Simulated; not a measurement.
Reactions of C2H9ClOSi2 (`CC[SiH](Cl)O[SiH3]`).

Program: an electronic-structure code. Geometries: PBE0-D4/def2-TZVP. ΔE: electronic, gas phase. CCSD(T)/CBS is the MP2 limit (def2-TZVPP, def2-QZVPP) plus CCSD(T) − MP2 in def2-TZVPP, frozen cores. This one scheme is used for every species. Functionals use def2-TZVPP. One conformer a species, not always the lowest.

```csv
reaction,r2SCAN-D4 (kcal/mol)
`CC[SiH](Cl)O[SiH3]` + silanol → `[SiH3]O[SiH](Cl)O[SiH3]` + ethane,-31.4
`CC[SiH](Cl)O[SiH3]` + CH₃OH → `CC[SiH](Cl)OC` + silanol,3.4
`CC[SiH](Cl)O[SiH3]` + NH₃ → `N[SiH](Cl)O[SiH3]` + ethane,-15.9
`CC[SiH](Cl)O[SiH3]` → `CC[Si]O[SiH3]` + HCl,78.5
`CC[SiH](Cl)O[SiH3]` → `CC[Si]Cl` + silanol,79.3
`CC[SiH](Cl)O[SiH3]` → `CCCl` + `[SiH]O[SiH3]`,91.8
```

Task: Give the CCSD(T)/CBS values in the same order. (An estimate is asked.)

Result: Computed: -31.5, 3.9, -15.3, 74.6, 76.8, 87.7 kcal/mol.

Largest T1 diagnostic: 0.014, for `[SiH]O[SiH3]`.

Wall times of runs on species here: PBE0-D4/def2-TZVP vibrational analysis (11 runs), 1.5 s to 5.3 min each. They ran on 2 to 4 threads of AMD EPYC 7R13 or Arm Neoverse V1 (where recorded), plus one NVIDIA H100 GPU for 2 of the runs. Some shared hosts and GPUs; development build.
